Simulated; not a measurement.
C7H21FP2Pd⁻, that is trans-PdMe(PMe3)2F with one electron more. Charge -1, multiplicity 2. Geometry PBE-D4/def2-SVP, that of the neutral singlet; atoms count from 1.

Cartesian coordinates in Å:
```
Pd 0.078 -0.205 0.046
C 1.022 -1.844 0.814
H 1.648 -2.353 0.050
H 0.310 -2.594 1.218
H 1.689 -1.520 1.645
P 1.775 0.464 -1.337
C 3.388 -0.408 -1.512
C 1.114 0.616 -3.044
C 2.199 2.199 -0.907
H 4.062 0.120 -2.216
H 3.210 -1.438 -1.878
H 3.874 -0.477 -0.519
H 0.907 -0.389 -3.460
H 0.156 1.160 -2.921
H 1.801 1.169 -3.716
H 1.217 2.705 -0.818
H 2.712 2.231 0.073
H 2.829 2.685 -1.679
F -0.859 1.497 -0.717
P -1.855 -0.370 1.263
C -2.039 1.177 2.238
C -3.281 -0.297 0.108
C -2.244 -1.734 2.437
H -3.053 1.285 2.674
H -1.832 1.990 1.513
H -1.278 1.210 3.042
H -3.027 0.531 -0.585
H -3.349 -1.240 -0.468
H -4.240 -0.102 0.630
H -2.256 -2.697 1.888
H -1.452 -1.791 3.210
H -3.226 -1.581 2.928
```

In the def2 sets Pd takes a core potential; there is no spin–orbit coupling. The highest occupied level of the charge -1 doublet lies above zero (up to 2.83 eV). By energy differences it is unbound by 1.41 eV (vertical, against the charge 0 singlet, at PBE0-D4/def2-SVP) and held by the finite basis.

Q: Estimate the Mulliken populations of the heavy atoms from the PBE0/def2-SVP orbitals of the program.

A: 
| atom | charge (e) | spin (α − β) | d electrons |
| --- | --- | --- | --- |
| Pd1 | -0.11 | 0.40 | 9.12 |
| C2 | -0.41 | 0.24 | – |
| P6 | 0.16 | 0.13 | – |
| C7 | -0.20 | -0.01 | – |
| C8 | -0.20 | -0.01 | – |
| C9 | -0.20 | -0.01 | – |
| F19 | -0.50 | 0.05 | – |
| P20 | 0.17 | 0.13 | – |
| C21 | -0.20 | -0.01 | – |
| C22 | -0.20 | -0.01 | – |
| C23 | -0.20 | -0.01 | – |
Mulliken values depend strongly on the basis.

Q: Where does the spin sit?

A: Summed by element: Pd 0.40, C 0.18, H 0.11, P 0.26, F 0.05, of 1 unpaired in all. Largest on single atoms: Pd1 0.40, C2 0.24, P6 0.13.

Q: And the Mayer bond orders between heavy atoms (over 0.3)?

A: Pd1–C2 0.69 (2.04 Å); Pd1–P6 0.56 (2.29 Å); Pd1–F19 0.45 (2.09 Å); Pd1–P20 0.56 (2.29 Å); P6–C7 1.00 (1.84 Å); P6–C8 1.03 (1.84 Å); P6–C9 1.03 (1.84 Å); P20–C21 1.03 (1.84 Å); P20–C22 1.03 (1.84 Å); P20–C23 1.00 (1.84 Å).
